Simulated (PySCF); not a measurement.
An unknown gives this computed stick spectrum. Method: PySCF 2.14.0, density-fitted response routines, TDDFT B3LYP/def2-SVPD, vertical, gas phase, core orbitals frozen in the response. Geometries: PBE0-D3(BJ)/def2-SVP, one conformer each.

```csv
state,E (eV),f,"main configurations (H = HOMO, L = LUMO)"
S1,5.50,0.283,H→L (85%)
S2,5.51,0.0006,H-1→L (95%)
S3,5.71,0.0010,"H→L+2 (58%), H→L+3 (32%)"
S4,5.83,0.0066,H→L+1 (93%)
S5,6.18,0.010,"H→L+3 (57%), H→L+2 (38%)"
S6,6.35,0.051,H-2→L (79%)
S7,6.80,0.0006,H→L+4 (87%)
S8,6.94,0.0081,"H-1→L+1 (85%), H-1→L+2 (10%)"
S9,6.95,0.0084,"H→L+5 (61%), H-2→L+2 (12%), H-2→L+3 (11%)"
S10,7.21,0.0055,"H-2→L+2 (35%), H→L+5 (31%), H-2→L+3 (29%)"
```

Triplets computed (Tamm–Dancoff): 3.52, 5.13, 5.19, 5.57 eV.

Orbital energies (eV): HOMO-3 -9.44, HOMO-2 -7.72, HOMO-1 -7.43, HOMO -6.22, LUMO -0.52, LUMO+1 0.42, LUMO+2 0.56.

Question: Which candidate is it?
A. `C#CC[C@@H]1CCO1`
B. `C(C)#CC(=C)OC`
C. `OCC1C=CC=C1`
D. `CC=C=CC(C)=O`
E. `C/C=C1C=C\1OC`

Answer: B. Its S1 lies at 5.50 eV; the nearest of the others has S1 at 4.78 eV. S1 is HOMO→LUMO (85%). Löwdin shares by element: HOMO carbon 64% or more, oxygen 12% (atoms not listed hold the other 24%); LUMO carbon 75% or more (atoms not listed hold the other 25%). At the same level the other candidates give, for their lowest levels:
- `C/C=C1C=C\1OC`: 4.42 eV (f 0.035); 4.56 eV (f 0.000); 5.19 eV (f 0.002); 5.52 eV (f 0.000); 5.82 eV (f 0.006); T1 3.32 eV; HOMO -5.15, LUMO -0.01 eV
- `CC=C=CC(C)=O`: 3.77 eV (f 0.000); 4.93 eV (f 0.000); 5.70 eV (f 0.059); 6.13 eV (f 0.000); 6.22 eV (f 0.436); T1 3.31 eV; HOMO -6.92, LUMO -1.68 eV
- `OCC1C=CC=C1`: 4.78 eV (f 0.054); 5.52 eV (f 0.011); 6.04 eV (f 0.012); 6.43 eV (f 0.010); 6.49 eV (f 0.025); T1 3.00 eV; HOMO -6.39, LUMO -1.17 eV
- `C#CC[C@@H]1CCO1`: 6.48 eV (f 0.003); 6.56 eV (f 0.006); 6.68 eV (f 0.002); 6.74 eV (f 0.004); 7.03 eV (f 0.006); T1 5.36 eV; HOMO -7.11, LUMO 0.35 eV

The values belong to the conformer `[CH2:1]=[C:2]([C:3]#[C:4][CH3:5])[O:6][CH3:7]`: C1–C2–O6–C7 0°.

Timing: 5 timed runs behind this (TDDFT B3LYP/def2-SVPD; inputs of 15 atoms) took 43 s to 2.6 min of wall time each (median 60 s), on one thread (processor not recorded).
